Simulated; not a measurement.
Results at the PBE0-D4/def2-TZVP geometry: LUMO energy (PBE0/def2-TZVPP) -0.32 eV; size of the dipole moment (PBE/def2-TZVPP) 0.81 D; LUMO energy (PBE/def2-TZVPP) -1.13 eV.

Each molecule was computed in one conformer, which needn't be the lowest.

(1) Which molecule gave them?
A. `N[SiH](F)[CH2][AlH2]`
B. `[CH3][Al]([F])[NH][SiH3]`
C. `[BH]1C[O][SbH]1`
D. `C=[C]([GaH2])C[SiH2]C`

Results:

(1) B. The others give `[BH]1C[O][SbH]1`: -1.90, 1.51, -2.85; `C=[C]([GaH2])C[SiH2]C`: -1.63, 1.38, -2.45; `N[SiH](F)[CH2][AlH2]`: -0.13, 3.50, -0.92.

Wall time of a run on species here: PBE0-D4/def2-TZVP vibrational analysis, 2 min. It ran on 2 threads of Arm Neoverse V2. Shared host; development build.
